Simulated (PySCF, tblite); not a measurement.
Computed geometry: GFN2-xTB, gas phase. One conformer each, none proved a minimum here. Atom numbers follow the mapped SMILES.

Question: Order the C–O distances, shortest first.
A. C1–O2 in `[CH3:1][O:2][C@@H:3]1[CH2:4][CH2:5][CH2:6][P@H:7](=[O:8])[CH2:9]1` with C1–O2–C3–C4 -165°, O2–C3–C4–C5 171°, C3–C4–C5–C6 67°, C4–C5–C6–P7 -58°, C5–C6–P7–O8 174°
B. C2–O3 in `[O:1]=[C:2]([OH:3])[SiH2:4][CH2:5]/[C:6]([SiH3:7])=[CH:8]\[F:9]` with O1–C2–O3–H 0°, O1–C2–Si4–C5 22°, C2–Si4–C5–C6 -164°, Si4–C5–C6–Si7 100°
C. C2–O3 in `[CH3:1][C:2](=[O:3])[P@@:4]([CH3:5])(=[O:6])[CH:7]([CH3:8])[CH3:9]` with C1–C2–P4–C5 -122°, C2–P4–C7–C8 173°

Answer: C (1.202 Å), B (1.338 Å), A (1.405 Å).

- 1.202 Å: drawn double, carbonyl carbon to carbonyl oxygen
- 1.338 Å: drawn single, carbonyl carbon to acid hydroxyl oxygen
- 1.405 Å: drawn single, methoxy carbon to ether oxygen

Question: Rank these C–P bonds from shortest to longest.
A. C2–P3 in `[CH3:1][CH2:2][P@H+:3]1[CH2:4][C@@H:5]([CH:6]([CH3:7])[CH3:8])[CH2:9]1` (charge +1) with C1–C2–P3–C4 -171°, C4–C5–C6–C7 174°, C2–P3–C4–C5 136°, P3–C4–C5–C6 -140°, C4–C5–C9–P3 18°, C2–P3–C9–C5 -137°
B. P6–C8 in `[CH3:1][CH2:2][C:3]([CH3:4])([CH3:5])[P:6]1[CH2:7][CH2:8]1` with C1–C2–C3–C4 62°, C2–C3–P6–C7 122°
C. P4–C5 in `[CH2:1]=[C:2]([CH3:3])[P@H+:4]([CH3:5])[CH2:6][CH2:7][CH2:8][CH3:9]` (charge +1) with C1–C2–P4–C5 61°, C2–P4–C6–C7 177°, P4–C6–C7–C8 56°, C6–C7–C8–C9 173°
D. C2–P4 in `[CH3:1][C:2](=[O:3])[P@@:4]([CH3:5])(=[O:6])[CH:7]([CH3:8])[CH3:9]` with C1–C2–P4–C5 -122°, C2–P4–C7–C8 173°
E. C1–P2 in `[CH2:1]=[P:2]([CH3:3])([CH3:4])[CH:5]1[CH2:6][CH2:7][CH2:8]1` with C1–P2–C5–C6 45°, P2–C5–C6–C7 -102°, C5–C6–C7–C8 -10°, C6–C7–C8–C5 10°, P2–C5–C8–C7 101°

Answer: E (1.700 Å), C (1.805 Å), A (1.819 Å), B (1.841 Å), D (1.880 Å).

- 1.700 Å: drawn double, ends: carbon bonded to P and 2 H; phosphorus bonded to 4 C
- 1.805 Å: drawn single, phosphonium phosphorus to sp3 carbon bound to phosphorus
- 1.819 Å: drawn single, sp3 carbon bound to phosphorus to phosphonium phosphorus
- 1.841 Å: drawn single, phosphine phosphorus to sp3 carbon bound to phosphorus, in a 3-membered ring
- 1.880 Å: drawn single, carbonyl carbon to phosphoryl phosphorus

Question: Order the C–C distances, shortest first.
A. C7–C9 in `[CH3:1][C:2](=[O:3])[P@@:4]([CH3:5])(=[O:6])[CH:7]([CH3:8])[CH3:9]` with C1–C2–P4–C5 -122°, C2–P4–C7–C8 173°
B. C5–C6 in `[O:1]=[C:2]([OH:3])[SiH2:4][CH2:5]/[C:6]([SiH3:7])=[CH:8]\[F:9]` with O1–C2–O3–H 0°, O1–C2–Si4–C5 22°, C2–Si4–C5–C6 -164°, Si4–C5–C6–Si7 100°
C. C5–C8 in `[CH2:1]=[P:2]([CH3:3])([CH3:4])[CH:5]1[CH2:6][CH2:7][CH2:8]1` with C1–P2–C5–C6 45°, P2–C5–C6–C7 -102°, C5–C6–C7–C8 -10°, C6–C7–C8–C5 10°, P2–C5–C8–C7 101°

Answer: B (1.496 Å), A (1.523 Å), C (1.534 Å).

- 1.496 Å: drawn single, sp3 carbon bound to silicon to fully substituted alkene carbon
- 1.523 Å: drawn single, sp3 carbon bound to phosphorus to methyl carbon
- 1.534 Å: drawn single, sp3 carbon bound to phosphorus to four-membered-ring carbon, in a 4-membered ring

Question: Order these C–P–C angles, narrowest first.
A. C2–P4–C7 in `[CH3:1][C:2](=[O:3])[P@@:4]([CH3:5])(=[O:6])[CH:7]([CH3:8])[CH3:9]` with C1–C2–P4–C5 -122°, C2–P4–C7–C8 173°
B. C2–P4–C6 in `[CH2:1]=[C:2]([CH3:3])[P@H+:4]([CH3:5])[CH2:6][CH2:7][CH2:8][CH3:9]` (charge +1) with C1–C2–P4–C5 61°, C2–P4–C6–C7 177°, P4–C6–C7–C8 56°, C6–C7–C8–C9 173°
C. C4–P3–C9 in `[CH3:1][CH2:2][P@H+:3]1[CH2:4][C@@H:5]([CH:6]([CH3:7])[CH3:8])[CH2:9]1` (charge +1) with C1–C2–P3–C4 -171°, C4–C5–C6–C7 174°, C2–P3–C4–C5 136°, P3–C4–C5–C6 -140°, C4–C5–C9–P3 18°, C2–P3–C9–C5 -137°
D. C7–P6–C8 in `[CH3:1][CH2:2][C:3]([CH3:4])([CH3:5])[P:6]1[CH2:7][CH2:8]1` with C1–C2–C3–C4 62°, C2–C3–P6–C7 122°
E. C1–P2–C5 in `[CH2:1]=[P:2]([CH3:3])([CH3:4])[CH:5]1[CH2:6][CH2:7][CH2:8]1` with C1–P2–C5–C6 45°, P2–C5–C6–C7 -102°, C5–C6–C7–C8 -10°, C6–C7–C8–C5 10°, P2–C5–C8–C7 101°

Answer: D (48.2°), C (79.8°), A (103.0°), B (110.5°), E (131.6°).
